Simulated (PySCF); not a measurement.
# C4H10Zn: core ionisation energies

Species: ZnMe(iPr), C₄H₁₀Zn (singlet state).
Structure used (PBE0-D3(BJ)/def2-SVP), in Å, numbered top down from 1:
```xyz
15
C4H10Zn angstrom
Zn    -0.3320    0.0011    1.1082
C     -0.3111    0.0344    3.0582
H     -0.7896    0.9466    3.4513
H      0.7184    0.0055    3.4511
H     -0.8504   -0.8299    3.4797
C     -0.3554   -0.0300   -0.8618
C      0.3129   -1.2818   -1.4270
C      0.2521    1.2414   -1.4531
H     -1.4250   -0.0586   -1.1456
H     -0.1648   -2.2107   -1.0750
H      1.3798   -1.3411   -1.1506
H      0.2749   -1.2976   -2.5332
H      0.2127    1.2339   -2.5593
H     -0.2701    2.1531   -1.1196
H      1.3148    1.3576   -1.1791
```

Level of theory: PySCF 2.14.0, delta-SCF UKS SCAN, pcX-2 on the ionised atom (unc-x2c-TZVPall on a metal), pcseg-1 elsewhere, spin-free X2C. Vertical ΔSCF values, vacuum level as zero.

Q: List the computed XPS lines with their assignment.

A: 
```
atom(s)      bonded to  level  binding energy (eV)  above the level's lowest (eV)  count
     C2     3 H and Zn   C 1s               289.38                           0.00      1
     C6  2 C, H and Zn   C 1s               289.44                          +0.06      1
  C7/C8      C and 3 H   C 1s               290.25                          +0.87      2
```

Lowest listed C 1s: C2, bonded to 3 H and Zn. Highest, 0.87 eV above it: C7/C8, bonded to C and 3 H. The widest gap between neighbouring values is 0.81 eV, between 289.44 and 290.25 eV.

Q: Express the binding energy of C 1s of C2 in atomic units and per mole.

A: 289.38 eV = 10.6345 Eh = 27921 kJ/mol.

The first atom of each set that the bonding makes equivalent was ionised and stands for the set. Not every level is listed. No level of zinc is listed. Geometry: PBE0-D3(BJ)/def2-SVP; no solvent, vibrations or thermal averaging. Metal 2p energies of this one-determinant scheme are less reliable than its 1s energies.

Timing: the PySCF run behind this (15 atoms in its input) took 52 s on one thread of Arm Neoverse V1, with a peak memory of 0.63 GiB. The host was shared with other jobs.
